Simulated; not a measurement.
The aim was a calculation of C$_{4}$H$_{9}$ (SMILES C[C-](C)C), charge -1, singlet, at a GFN2-xTB geometry (a gas-phase anion, which may not be bound at this level) with CCSD/STO-3G.

Input for the program:
Input:
```yaml
crystal:
  atoms:
    - {symbol: C, position_ang: [0.00366132, -0.00257993, 0.50987381]}
    - {symbol: C, position_ang: [0.00604899, 1.42125247, -0.05700883]}
    - {symbol: H, position_ang: [-0.00171725, 1.48743097, -1.17683124]}
    - {symbol: H, position_ang: [-0.87186003, 1.98005613, 0.29102195]}
    - {symbol: H, position_ang: [0.89392380, 1.97203055, 0.27830152]}
    - {symbol: C, position_ang: [1.22682796, -0.71573222, -0.07658806]}
    - {symbol: H, position_ang: [1.27104904, -0.74055799, -1.19724426]}
    - {symbol: H, position_ang: [2.15487708, -0.23527963, 0.25807796]}
    - {symbol: H, position_ang: [1.26497933, -1.76050060, 0.25675066]}
    - {symbol: C, position_ang: [-1.23425894, -0.70454644, -0.05885878]}
    - {symbol: H, position_ang: [-1.29484415, -0.72889586, -1.17875997]}
    - {symbol: H, position_ang: [-1.27709886, -1.74894672, 0.27506338]}
    - {symbol: H, position_ang: [-2.15298495, -0.21570016, 0.28911112]}
basis:
  gaussian:
    orbitals: STO-3G
total_charge: -1
magnetization: {spin_polarized: false}
correlation: {method: ccsd}
```

It wrote (shortened):

```
Error: YAML parse error: error: line 2 column 3: crystal: missing field `lattice` (a structure is typed as `lattice` and `atoms`, a molecule's as `atoms` in Å alone, or read from a run's directory, `checkpoint`)
 --> <input>:2:3
  |
1 | crystal:
2 |   atoms:
  |   ^ crystal: missing field `lattice` (a structure is typed as `lattice` and `atoms`, a molecule's as `atoms` in Å alone, or read from a run's directory, `checkpoint`)
3 |     - {symbol: C, position_ang: [0.00366132, -0.00257993, 0.5098738…
4 |     - {symbol: C, position_ang: [0.00604899, 1.42125247, -0.0570088…
  |
```

### Question
Find the mistake and give the fix.

### Answer
periodic was left out. The program stops before any SCF cycle: `Error: YAML parse error: error: line 2 column 3: crystal: missing field 'lattice' (a structure is typed as 'lattice' and 'atoms', a molecule's as 'atoms' in Å alone, or read from a run's directory, 'checkpoint')`. Mend: periodic: [false, false, false].
```diff
 crystal:
+  periodic: [false, false, false]
   atoms:
```
The mended run converges to -154.87521 Eh.
